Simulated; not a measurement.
All-electron atom: He+ in 1s0.75 2s0.25 (fractional occupations, a model configuration).

Calculated with a radial shooting solver on a logarithmic mesh with Libxc functionals: non-relativistic Kohn-Sham, LDA (Slater exchange, Perdew-Wang correlation), spin-polarised, spherical densities, point nucleus; open shells are filled with parallel spins first.

Energy parts (Ry):
part                    energy
total                 -3.22398
kinetic                3.19494
electron-nucleus      -6.43951
Hartree                0.85627
exchange-correlation  -0.83569

Orbitals (lengths in bohr, moments of r in powers of bohr; <r^-3> diverges for s and p1/2; r(max) is where P^2 peaks; r(90%) holds 90 % of the orbital's charge):
orbital  occ.  eigenvalue (Ry)  <r^-3>  r(90%)  r(max)   <r^2>
1s up    0.75         -3.31791       -    1.34  0.4954  0.7568
2s up    0.25         -0.59264       -    5.26   2.960   13.88

The highest occupied level is 2s up at -8.063 eV. Summed over all electrons, <r^2> = 4.038 bohr^2, which gives a Langevin (diamagnetic) susceptibility term of -3.2 x 10^-6 cm^3/mol.

The run behind this took 0.04 s (wall time) on one thread (processor not recorded).
